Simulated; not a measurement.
Calculated with an electronic-structure code (gas phase, PBE0-D4/def2-TZVP geometries, no zero-point term in ΔE). CBS: MP2 limit from def2 TZ/QZ plus the TZ coupled-cluster correction, frozen cores. Functionals use def2-TZVPP. Each species was taken in one conformer, which may not be the lowest.

Reaction (formal exchange of groups at a B–B bond): `CB([SiH3])BCl` + `CCN` → `CCB(C)[SiH3]` + `NBCl`

`CB([SiH3])BCl`:

Z-matrix (Å, degrees):
```
C
B 1 1.560
H 1 1.092 2 114.8
H 1 1.104 2 103.4 3 -115.0
H 1 1.092 2 115.6 3 129.7
Si 2 2.032 1 118.3 3 -152.3
B 2 1.649 1 126.5 3 28.4
H 6 1.493 2 106.2 1 81.2
H 6 1.488 2 115.1 1 -159.5
H 6 1.491 2 111.0 1 -35.9
Cl 7 1.758 2 118.0 1 -94.9
H 7 1.197 2 126.0 1 89.3
```

`CCN`:

```xyz
10

C    -0.720    0.795    0.018
C     0.554    0.045   -0.341
N     0.691   -1.281    0.240
H    -0.751    1.781   -0.455
H    -0.797    0.940    1.100
H    -1.605    0.240   -0.307
H     1.425    0.634   -0.037
H     0.626   -0.058   -1.428
H    -0.083   -1.870   -0.042
H     0.659   -1.227    1.251
```

`CCB(C)[SiH3]`:

```xyz
16

C     1.632   -0.984    0.601
C     0.442   -1.148   -0.365
B    -0.500    0.075   -0.097
C    -1.637   -0.024    0.965
Si   -0.205    1.773   -1.170
H     2.176   -0.055    0.413
H     2.339   -1.808    0.487
H     1.304   -0.972    1.644
H     0.827   -1.191   -1.388
H    -0.056   -2.101   -0.154
H    -1.857    0.901    1.503
H    -1.519   -0.848    1.676
H    -2.547   -0.248    0.383
H    -0.910    1.622   -2.480
H     1.237    1.992   -1.486
H    -0.727    3.015   -0.531
```

`NBCl`:

Z-matrix (Å, degrees):
```
N
B 1 1.383
H 1 1.006 2 123.2
H 1 1.005 2 122.2 3 -180.0
Cl 2 1.768 1 119.7 3 -0.0
H 2 1.191 1 121.5 3 180.0
```

(1) Is it downhill or uphill in electronic energy at CCSD(T)/CBS, and by how much? (Estimate.)

(2) What do these levels give: PBE-D4, ωB97X-V, B2PLYP, SCS-MP2/def2-TZVPP, MP2/def2-QZVPP, SCS-MP2/def2-QZVPP? (An estimate is asked.)

Largest T1 diagnostic among the species: 0.013.

Results:

(1) The calculation gave: Downhill: ΔE = -2.21 eV.

(2) Computed: PBE-D4 -2.12, ωB97X-V -2.17, B2PLYP -2.22, SCS-MP2/def2-TZVPP -2.25, MP2/def2-QZVPP -2.31, SCS-MP2/def2-QZVPP -2.25 eV.

In def2-TZVPP, CCSD(T) changes the Hartree–Fock value by −0.04 eV (the triples alone add −0.01 eV) and MP2 changes it by −0.14 eV. From PBE to PBE0 (25 % exact exchange), in def2-TZVPP and without D4, ΔE moves by −0.05 eV.

Wall times of runs on species here (6 to 16 atoms): PBE-D4/def2-TZVPP single point (4 runs), 1.2 to 4 s each on 2 to 4 threads; PBE0-D4/def2-TZVPP single point (4 runs), 1.2 to 4.4 s each on 2 to 4 threads; wB97X-V/def2-TZVPP single point (4 runs), 3.1 to 12 s each on 2 to 4 threads; PBE0-D4/def2-TZVP relaxation (4 runs), 7.5 s to 2.1 min each on 2 to 4 threads; PBE0-D4/def2-TZVP vibrational analysis (2 runs), 47 to 80 s each on 2 threads; CCSD(T)/def2-TZVPP single point (4 runs), 19 s to 10 min each on 2 to 4 threads. They ran on Arm Neoverse V1 or Intel Xeon Platinum 8259CL (where recorded). Some hosts were shared, and the program was a development build.
